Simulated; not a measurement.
Mean bond length (Å) of eight silicon and germanium compounds: PBE-D3(BJ) beside PBE0-D3(BJ), computed with an electronic-structure code for isolated molecules in the bases named; differences from unrounded values. The eight are the first of their class met in an unordered collection, after screening for sound electronic states; none was chosen by its value. Each level has its own optimised geometry.

```csv
molecule,basis,PBE0-D3(BJ)
"H8N2OSi2, SMILES [Si@@H](N)([SiH2]N)O",def2-SVP,1.418
"Se(SeH)(OSiH3) (H₄OSe₂Si), SMILES [SiH3]O[Se][SeH]",def2-SVP,1.679
"FH7N2Si2, SMILES N[SiH2]N[SiH2]F",def2-SVP,1.439
"C2H7ClFNSi, SMILES Cl[Si@@](F)(CC)N",def2-SVP,1.359
"C3H8N2Si, SMILES C[Si@]1(N)C=NC1",def2-SVP,1.343
"C3H10Si3, SMILES C[SiH2][SiH2]C#C[SiH3]",def2-SVP,1.526
"Ge(H)2(Me)(NH2) (CH7GeN), SMILES [CH3][GeH2][NH2]",def2-SVP,1.358
"C3H4O2Si, SMILES O=C1C=C[SiH2]O1",def2-SVP,1.412
```

Problem. Estimate the PBE-D3(BJ) values and say how PBE-D3(BJ) differs from PBE0-D3(BJ) over the set. (The exact figures need the calculation; the answer reports its results.)

Solution. 
```csv
molecule,PBE-D3(BJ),difference
"H8N2OSi2, SMILES [Si@@H](N)([SiH2]N)O",1.430,0.012
"Se(SeH)(OSiH3) (H₄OSe₂Si), SMILES [SiH3]O[Se][SeH]",1.698,0.019
"FH7N2Si2, SMILES N[SiH2]N[SiH2]F",1.451,0.012
"C2H7ClFNSi, SMILES Cl[Si@@](F)(CC)N",1.370,0.011
"C3H8N2Si, SMILES C[Si@]1(N)C=NC1",1.354,0.011
"C3H10Si3, SMILES C[SiH2][SiH2]C#C[SiH3]",1.535,0.009
"Ge(H)2(Me)(NH2) (CH7GeN), SMILES [CH3][GeH2][NH2]",1.370,0.012
"C3H4O2Si, SMILES O=C1C=C[SiH2]O1",1.424,0.012
```
PBE-D3(BJ) lies below PBE0-D3(BJ) in 0 and above it in 8 of the eight; the mean signed difference is 0.012 and the largest 0.019 Å.
